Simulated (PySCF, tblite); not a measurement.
Isomers of C6H8N2OSi. Calculated harmonic vibrations of the isolated species, GFN2-xTB (tblite), most abundant isotopes, no scaling. Errors from tens to a few hundred cm⁻¹ against measured bands are possible. Modes of hydrogen on silicon can be 10 to 20 % off. One conformer each.

Electronic energies: PBE0/pcSseg-1 single points on the GFN2-xTB geometries (PySCF, gas phase).

```csv
SMILES,"electronic energy, lowest = 0 (kJ/mol)"
C=C[Si@H](C=O)/N=C(/C)C#N,71.7
N#CCCc1cnoc1[SiH3],82.6
N#C[C@H](C[SiH3])c1ncco1,0.0
```

Question: How do GFN2-xTB zero-point energies change the relative energies?

Answer: 
| SMILES | ZPE (kJ/mol) | of it from modes above 1550 cm⁻¹ | electronic (kJ/mol) | with ZPE, lowest = 0 (kJ/mol) | lowest mode (cm⁻¹) | rings |
| --- | --- | --- | --- | --- | --- | --- |
| N#C[C@H](C[SiH3])c1ncco1 | 328.1 | 156.4 | 0.0 | 0.0 | 34 | 1 |
| C=C[Si@H](C=O)/N=C(/C)C#N | 324.2 | 183.8 | 71.7 | 67.9 | 23 | 0 |
| N#CCCc1cnoc1[SiH3] | 328.6 | 155.3 | 82.6 | 83.1 | 39 | 1 |

The zero-point energies span 4.4 kJ/mol, from `C=C[Si@H](C=O)/N=C(/C)C#N` to `N#CCCc1cnoc1[SiH3]`. The order is unchanged.

Question: And how do the electronic energies of GFN2-xTB itself compare?

Answer: `N#C[C@H](C[SiH3])c1ncco1` 0.0; `C=C[Si@H](C=O)/N=C(/C)C#N` 235.3; `N#CCCc1cnoc1[SiH3]` 93.9 kJ/mol, lowest = 0. Against the energies above, taken from the same isomer `N#C[C@H](C[SiH3])c1ncco1`, the largest difference is 163.6 kJ/mol.

Wall times with 18 atoms in the input: PBE0/pcSseg-1 NMR shielding in PySCF (3 runs), 23 to 76 s each. They ran on one thread of various AMD EPYC, Arm Neoverse and Intel Xeon processors. The times give a sense of scale. The hosts were shared with other jobs.
